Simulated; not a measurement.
Consider the redistribution: `[OH][Sn][O][SiH3]` + `CC1=CC(C)=[O+][Sn-]([Cl])[O]1` → `CC1=CC(C)=[O+][Sn-]([OH])[O]1` + `[SiH3][O][Sn][Cl]`.

Calculated with an electronic-structure code (gas phase, PBE0-D4/def2-TZVP geometries, no zero-point term in ΔE). CCSD(T)/CBS adds triple-zeta CCSD(T) − MP2 to the extrapolated MP2 energy (def2 sets, frozen cores). DFT in def2-TZVPP. B3LYP here is the variant with VWN-RPA as its local correlation; programs differ in this. HSE06 is defined as in plane-wave codes. Elements past krypton have def2 core potentials. For Sn outer-core shells are correlated without core-valence functions, which leaves a few kJ/mol of doubt a bond. One conformer a species, not always the lowest.

`[OH][Sn][O][SiH3]`:

```xyz
8

O     1.055   -1.460   -1.670
Sn    1.121    0.473   -2.052
O     0.158    1.097   -0.428
Si   -0.561    0.543    0.923
H     0.612   -1.719   -0.856
H    -1.988    0.962    0.967
H    -0.527   -0.953    0.982
H     0.131    1.056    2.135
```

`CC1=CC(C)=[O+][Sn-]([Cl])[O]1`:

```xyz
16

C     1.005    1.640   -1.726
C     0.043    0.997   -0.779
C     0.329   -0.266   -0.260
C    -0.504   -1.010    0.576
C    -0.092   -2.385    0.991
O    -1.627   -0.625    1.035
Sn   -2.375    1.378    1.082
Cl   -0.718    2.022    2.702
O    -0.998    1.684   -0.526
H     1.394    2.549   -1.260
H     0.474    1.943   -2.630
H     1.835    0.985   -1.987
H     1.258   -0.725   -0.566
H     0.827   -2.711    0.507
H     0.047   -2.392    2.076
H    -0.898   -3.086    0.766
```

`CC1=CC(C)=[O+][Sn-]([OH])[O]1`:

Z-matrix (Å, degrees):
```
C
C 1 1.497
H 1 1.089 2 112.7
H 1 1.093 2 108.9 3 121.8
H 1 1.093 2 109.0 3 -121.9
C 2 1.398 1 119.2 3 -0.1
O 2 1.269 1 115.1 3 -179.4
C 6 1.398 2 125.5 1 -174.5
H 6 1.081 2 117.2 1 0.8
Sn 7 2.171 2 128.0 1 -166.7
C 8 1.497 6 119.2 2 174.5
O 8 1.269 6 125.6 2 -4.7
O 10 1.986 7 92.8 2 70.9
H 11 1.093 8 108.9 6 -121.6
H 11 1.089 8 112.7 6 0.2
H 11 1.093 8 109.0 6 122.0
H 13 0.960 10 116.4 7 -41.2
```

`[SiH3][O][Sn][Cl]`:

```xyz
7

Si    0.929   -0.060   -0.267
O    -0.561   -0.180   -0.946
Sn   -2.456   -0.066   -0.445
Cl   -2.114    0.383    1.866
H     1.114   -1.081    0.800
H     1.946   -0.287   -1.328
H     1.142    1.290    0.320
```

**Question.** Is it downhill or uphill in electronic energy at CCSD(T)/CBS, and by how much? (Estimate.)

**Answer.** Computed: Uphill: ΔE = +4.0 kcal/mol.

**Question.** What do these levels give: LDA (SPW92), PBE-D4, revPBE-D4, B3LYP-D4, BHLYP-D4, revPBE, r2SCANh, HSE06, CCSD(T)/def2-TZVPP, HF/def2-QZVPP, MP2/def2-QZVPP, HF/CBS(def2)? (An estimate is asked.)

**Answer.** The program gave: LDA (SPW92) 4.3, PBE-D4 3.6, revPBE-D4 3.5, B3LYP-D4 3.6, BHLYP-D4 3.7, revPBE 3.1, r2SCANh 3.8, HSE06 3.5, CCSD(T)/def2-TZVPP 3.6, HF/def2-QZVPP 3.2, MP2/def2-QZVPP 4.1, HF/CBS(def2) 3.2 kcal/mol.

Largest T1 diagnostic among the species: 0.017.

At CCSD(T), def2-SVP lies −1.6 kcal/mol from the extrapolated value and def2-TZVPP −0.5 kcal/mol. Leaving LDA and LC-ωPBE aside and taking each functional with its dispersion term where it has one, the values, not all of them listed here, spread over 0.6 kcal/mol, from BLYP-D4 to B97M-V. LDA lies +0.9 kcal/mol from PBE without D4.

Wall-clock times of runs on species here (7 to 17 atoms): revPBE-D4/def2-TZVPP single point (4 runs), 1.3 to 14 s each on 2 to 5 threads, plus one NVIDIA H100 GPU for 2 of the runs; PBE0-D4/def2-TZVPP single point (4 runs), 1.8 to 18 s each on 2 to 5 threads, plus one NVIDIA H100 GPU for 2 of the runs; B3LYP-D4/def2-TZVPP single point (4 runs), 2.7 to 13 s each on 2 to 5 threads, plus one NVIDIA H100 GPU for 2 of the runs; LC-wPBE/def2-TZVPP single point (3 runs), 1.6 to 12 s each on 4 to 5 threads, plus one NVIDIA H100 GPU for 2 of the runs; PBE0-D4/def2-TZVP relaxation (4 runs), 18 s to 1.8 min each on 2 to 5 threads, plus one NVIDIA H100 GPU for 2 of the runs; PBE0-D4/def2-TZVP vibrational analysis (2 runs), 72 s to 2.8 min each on 2 to 4 threads. They ran on AMD EPYC 7R13 or Arm Neoverse V2 (where recorded). Some hosts and some GPUs were shared, and the program was a development build.
